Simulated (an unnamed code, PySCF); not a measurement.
Gas-phase reaction 2 R1 → P1, each structure at its B3LYP-D3(BJ)/def2-TZVP stationary point, reached from a drawn start (curvature not checked).
R1: H2 (SMILES [H][H]), charge 0, multiplicity 1.
P1, H4 (SMILES [H][H].[H][H]) (charge 0, multiplicity 1):
```xyz
4

H     -1.8594     0.0000    -0.3719
H     -1.8594     0.0000     0.3719
H      1.8594     0.0000    -0.3719
H      1.8594     0.0000     0.3719
```

P less R. No zero-point or thermal terms. One arrangement of each flexible species, with no search for the lowest. No counterpoise correction.

Run with the unnamed code; PySCF for the D3/D4 terms. All values are computed, each at the level named.

PBE/def2-TZVPPD gives -0.06 kcal/mol for the reaction energy.

Problem. Where do these levels fall relative to PBE: PBE-D3(BJ)/def2-TZVPPD, r2SCAN/def2-TZVPPD, PBE0/def2-TZVPPD, wB97M-V/def2-TZVPPD, B2PLYP/def2-TZVPPD, MP2/aug-cc-pVQZ, CCSD(T)/aug-cc-pVQZ.

Solution. PBE-D3(BJ)/def2-TZVPPD -0.06; r2SCAN/def2-TZVPPD 0.16; PBE0/def2-TZVPPD 0.03; wB97M-V/def2-TZVPPD 0.03; B2PLYP/def2-TZVPPD 0.10; MP2/aug-cc-pVQZ 0.04; CCSD(T)/aug-cc-pVQZ 0.03 kcal/mol. 6 of 7 lie above PBE; the widest gap is to r2SCAN/def2-TZVPPD.
